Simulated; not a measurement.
Input (wB97X-V/def2-TZVP):

Input:
```yaml
crystal:
  periodic: [false, false, false]
  atoms:
    - {symbol: Mn, position_ang: [-0.00000000, -0.00000000, -1.40628783]}
    - {symbol: Br, position_ang: [0.00000000, 0.00000000, 1.00449130]}
basis:
  gaussian:
    orbitals: def2-TZVP
hamiltonian:
  xc: {name: wB97X-V}
magnetization: {spin_polarized: true, initial_magnetization: 6}
relax: {f_tol: 0.003, max_steps: 100}
```

Output:

```
Functional definition: wB97X-V
integrals: 0.05 GiB planned
789 factors; integrals over basis functions are off by at most 2.4e-4 eV
integrals: 0.11 GiB planned
146 factors; integrals over basis functions are off by at most 5.8e-5 eV
mean field: 0.81 GiB planned
mean field evaluation 1: about -101354.2426 eV, gradient 2.7e1 eV
mean field evaluation 2: about -101353.6189 eV, gradient 3.9e1 eV
mean field evaluation 4: about -101357.2136 eV, gradient 1.2e0 eV
mean field evaluation 8: about -101357.2887 eV, gradient 8.6e-2 eV
mean field evaluation 16: about -101357.2888 eV, gradient 4.5e-5 eV
mean field -101357.28879427 eV, -3724.8116607515 hartree, gradient 1.6e-5 eV, S^2 12.002004; 0 other end points of the search recorded, 0 dependent functions left out
the calculation of the forces begins
reference -101357.28879572 eV, -3724.8116608047 hartree; 33, 27 occupied and 60, 66 virtual orbitals, 789 factors
relax step   1: F+E_penalty+E_count = -101357.28879427 eV  Δ(F+E_penalty+E_count) = +0.000e0 eV  max|allowed force component| = 1.931e-1 eV/Å  Δτ_max = 0.0000 Å  (33 SCF iters, accepted)
these checks for a lower state are left out or cut short: starts, cluster_reference, orbital_swaps, neighbouring_geometries, increment
integrals: 0.05 GiB planned
789 factors; integrals over basis functions are off by at most 2.3e-4 eV
integrals: 0.11 GiB planned
146 factors; integrals over basis functions are off by at most 5.8e-5 eV
mean field: 0.81 GiB planned
mean field -101357.29079127 eV, -3724.8117341400 hartree, gradient 2.0e-5 eV, S^2 12.002039; 0 other end points of the search recorded, 0 dependent functions left out
the calculation of the forces begins
reference -101357.29079274 eV, -3724.8117341940 hartree; 33, 27 occupied and 60, 66 virtual orbitals, 789 factors
relax step   2: F+E_penalty+E_count = -101357.29079127 eV  Δ(F+E_penalty+E_count) = -1.997e-3 eV  max|allowed force component| = 1.487e-2 eV/Å  Δτ_max = 0.0110 Å  (38 SCF iters, accepted)
these checks for a lower state are left out or cut short: starts, cluster_reference, orbital_swaps, neighbouring_geometries, increment
integrals: 0.05 GiB planned
789 factors; integrals over basis functions are off by at most 2.3e-4 eV
integrals: 0.11 GiB planned
146 factors; integrals over basis functions are off by at most 5.8e-5 eV
mean field: 0.81 GiB planned
mean field evaluation 32: about -101357.2908 eV, gradient 6.3e-5 eV
mean field -101357.29080253 eV, -3724.8117345536 hartree, gradient 6.3e-5 eV, S^2 12.002037; 0 other end points of the search recorded, 0 dependent functions left out
the calculation of the forces begins
reference -101357.29080399 eV, -3724.8117346075 hartree; 33, 27 occupied and 60, 66 virtual orbitals, 789 factors
relax step   3: F+E_penalty+E_count = -101357.29080253 eV  Δ(F+E_penalty+E_count) = -1.125e-5 eV  max|allowed force component| = 5.415e-5 eV/Å  Δτ_max = 0.0008 Å  (26 SCF iters, accepted)
integrals: 0.05 GiB planned
789 factors; integrals over basis functions are off by at most 2.3e-4 eV
integrals: 0.11 GiB planned
146 factors; integrals over basis functions are off by at most 5.8e-5 eV
mean field: 0.81 GiB planned
mean field -101357.29080253 eV, -3724.8117345536 hartree, gradient 6.3e-5 eV, S^2 12.002037; 1 other end points of the search recorded, 0 dependent functions left out
the calculation of the forces begins
reference -101357.29080399 eV, -3724.8117346075 hartree; 33, 27 occupied and 60, 66 virtual orbitals, 789 factors
Total energy: -101357.29080399 eV, -3724.8117346075 hartree
Atom 0 at     0.000000    -0.000000    -1.396018 Å, force     0.000000     0.000000    -0.000054 eV/Å
Atom 1 at    -0.000000     0.000000     0.994222 Å, force     0.000000     0.000000     0.000054 eV/Å
Dipole moment:     0.000000    -0.000000    -0.692154 e Å
```

The spin state was set by rule; other spins were not relaxed.
